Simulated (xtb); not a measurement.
Here is a job for xtb.
```
$ xtb mol.xyz --gfn 2 --vipea --json

# file mol.xyz
9

C      0.52973863    -1.70013647    -0.36404580
C     -0.87775011    -1.54351414    -0.38824634
C     -1.30856073    -0.28529626    -0.12047485
Se     0.09460885     0.88180436     0.20451478
C      1.21718690    -0.56635604    -0.07704684
H      1.01092001    -2.64397673    -0.55819727
H     -1.54771727    -2.35925706    -0.60219080
H     -2.32838464     0.05352367    -0.08677554
H      2.28479299    -0.45982084    -0.00745600
```

### Question
Estimate the vertical electron affinity (with the method's empirical shift) that GFN2-xTB (xtb) returns for this input.

### Answer
-1.07 eV

### Question
What is the computed vertical ionisation energy (with the method's empirical shift) (GFN2-xTB)?

### Answer
8.69 eV
